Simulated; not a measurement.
Reactions of Al₂H₆SSi (`[AlH2][S][AlH][SiH3]`).

Computed with an electronic-structure code on PBE0-D4/def2-TZVP structures; ΔE is electronic, products minus reactants. CCSD(T)/CBS is the MP2 limit (def2-TZVPP, def2-QZVPP) plus CCSD(T) − MP2 in def2-TZVPP, frozen cores. This one scheme is used for every species. DFT in def2-TZVPP. For Ge outer-core shells are correlated without core-valence functions, which leaves a few kJ/mol of doubt a bond. Scalar relativity is left out up to krypton. Each species was taken in one conformer, which may not be the lowest. Close contacts that the SMILES don't draw, and that count in the energies: H···Al 2.01 Å in `[AlH2][S][AlH][SiH3]`; H···Al 1.82 Å in `[AlH2][SiH2][O][AlH][SiH3]`.

| reaction | ωB97X-V (kJ/mol) | r2SCAN-D4 (kJ/mol) | PBE0-D4 (kJ/mol) | HF/CBS(def2) (kJ/mol) | CCSD(T)/CBS(def2) (kJ/mol) |
| --- | --- | --- | --- | --- | --- |
| `[AlH2][S][AlH][SiH3]` + `[CH3][AlH2]` → `[AlH2][CH2][AlH2]` + `[SiH3][AlH][SH]` | 102 | 109 | 110 | 85 | 104 |
| `[AlH2][S][AlH][SiH3]` + `O[SiH2][AlH2]` → `[AlH2][SiH2][O][AlH][SiH3]` + `[AlH2][SH]` | -82 | -94 | -85 | -55 | -82 |
| `[AlH2][S][AlH][SiH3]` + `N=C[SiH3]` → `[AlH2]/[N]=C\[SiH3]` + `[SiH3][AlH][SH]` | 45 | 46 | 53 | 22 | 49 |
| `[AlH2][S][AlH][SiH3]` + `CO[SiH](N)O` → `CO[SiH](N)O[SiH3]` + `[AlH2][S][AlH2]` | -92 | -79 | -68 | -144 | -92 |
| `[AlH2][S][AlH][SiH3]` + `[SiH3][NH][GeH3]` → `[SiH3][N]([SiH3])[GeH3]` + `[AlH2][S][AlH2]` | -44 | -32 | -24 | -77 | -47 |
| `[AlH2][S][AlH][SiH3]` + `C=CCO` → `C=CC[O][AlH2]` + `[SiH3][AlH][SH]` | -11 | -1 | 7 | -40 | -6 |
| `[AlH2][S][AlH][SiH3]` + `BS` → `B[S][AlH2]` + `[SiH3][AlH][SH]` | 25 | 34 | 34 | 0 | 26 |
| `[AlH2][S][AlH][SiH3]` + H₂S → `[SiH3][AlH][SH]` + `[AlH2][SH]` | 6 | 12 | 14 | -18 | 9 |
| `[AlH2][S][AlH][SiH3]` + NH₃ → `[NH2][AlH][SiH3]` + `[AlH2][SH]` | 28 | 37 | 43 | 1 | 33 |
| `[AlH2][S][AlH][SiH3]` + `[BH2][AlH][OH]` → `[BH2][AlH][O][SiH3]` + `[AlH2][S][AlH2]` | -94 | -82 | -69 | -152 | -93 |

Largest T1 diagnostic: 0.015, for `[AlH2]/[N]=C\[SiH3]`.

Wall times of runs on species here (3 to 15 atoms): PBE0-D4/def2-TZVPP single point (23 runs), 0.25 to 8.5 s each on 2 to 4 threads, plus one NVIDIA H100 GPU for one of the runs; wB97X-V/def2-TZVPP single point (23 runs), 0.45 to 20 s each on 2 to 4 threads, plus one NVIDIA H100 GPU for one of the runs; PBE0-D4/def2-TZVP relaxation (23 runs), 0.6 s to 2.6 min each on 2 to 4 threads, plus one NVIDIA H100 GPU for one of the runs; PBE0-D4/def2-TZVP vibrational analysis (21 runs), 2.9 s to 5 min each on 2 to 4 threads. They ran on various AMD EPYC and Arm Neoverse processors (where recorded). Some hosts and some GPUs were shared, and the program was a development build.
